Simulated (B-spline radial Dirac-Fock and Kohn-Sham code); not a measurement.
## Compton profile of Fm²⁶⁺

System: Fm²⁶⁺, [Xe] 4f14 5d6.

Method: the impulse approximation on Dirac-Fock densities. Computed with a radial finite-basis atomic code. pz is in atomic units of momentum; subshell profiles are per electron, for a selection of subshells; open shells are spread over both j values by their weights.

```csv
pz,J total,J 3d5/2,J 5s1/2,J 5p1/2,J 5d5/2
0,4.104,0.0227,0.184,0.120,0.106
0.44,4.088,0.0227,0.177,0.120,0.106
0.63,4.070,0.0227,0.170,0.120,0.106
0.92,4.030,0.0227,0.156,0.119,0.106
1.3,3.952,0.0227,0.132,0.117,0.105
1.9,3.765,0.0227,0.0919,0.108,0.103
2.8,3.354,0.0227,0.0456,0.0821,0.0908
4,2.729,0.0227,0.0245,0.0411,0.0565
5.8,2.071,0.0226,0.0220,0.0130,0.0152
8.4,1.495,0.0222,0.00758,0.0106,0.00721
12,0.8925,0.0203,0.00325,0.00317,0.00384
18,0.4326,0.0141,0.00121,0.00121,0.000610
25,0.2202,0.00696,0.000315,0.000560,0.000517
37,0.08722,0.00156,0.000189,7.72e-05,0.000166
53,0.03365,0.000210,2.53e-05,6.34e-05,2.34e-05
77,0.01214,1.58e-05,9.38e-06,2.61e-05,1.71e-06
110,0.004580,< 1e-6,6.77e-06,6.67e-06,< 1e-6
```

J(0) = 4.104. The 5p3/2 subshell gives the largest part, 13 %.

Mean momentum ⟨p⟩ by subshell (a.u.): 1s1/2 132, 2s1/2 46.8, 2p1/2 60.3, 2p3/2 45.6, 3s1/2 22.8, 3p1/2 27.1, 3p3/2 22.7, 3d3/2 27.3, 3d5/2 26.1, 4s1/2 12.3, 4p1/2 13.9, 4p3/2 12.2, 4d3/2 13.7, 4d5/2 13.2, 4f5/2 14.7, 4f7/2 14.4, 5s1/2 6.78, 5p1/2 7.38, 5p3/2 6.68, 5d3/2 7.18, 5d5/2 6.99.
